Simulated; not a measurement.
Species: the dysprosium ion Dy+. Configuration: [Kr] 4d10 4f10 5s2 5p5.5 6s1 6p0.5 (fractional occupations, a model configuration). Calculated with a radial shooting solver on a logarithmic mesh with Libxc functionals: Dirac Kohn-Sham, B86b exchange with PBE correlation, spin-unpolarised, spherical densities, point nucleus; open shells fill j = l - 1/2 first.

Spin-orbit splittings of the eigenvalues, e(l+1/2) - e(l-1/2), with zeta = 2 splitting/(2l+1) and mean radii in bohr:

shell,occ.,splitting (eV),zeta (eV),<r> j=l-1/2,<r> j=l+1/2
2p,6,800.4,533.6,0.07437,0.08143
3p,6,166.2,110.8,0.2238,0.2371
3d,10,36.29,14.52,0.2096,0.2138
4p,6,37.10,24.73,0.5405,0.5711
4d,10,6.713,2.685,0.6039,0.6148
4f,10,0.8825,0.2521,0.8537,0.8713
5p,5.5,4.793,3.195,1.458,1.559
5d,0,0.3163,0.1265,2.538,2.609
6p,0.5,0.4467,0.2978,4.393,4.629

Run time: the run behind this took 0.31 s of wall time on one thread of Arm Neoverse N1. The host was shared with other jobs, which can slow a run.
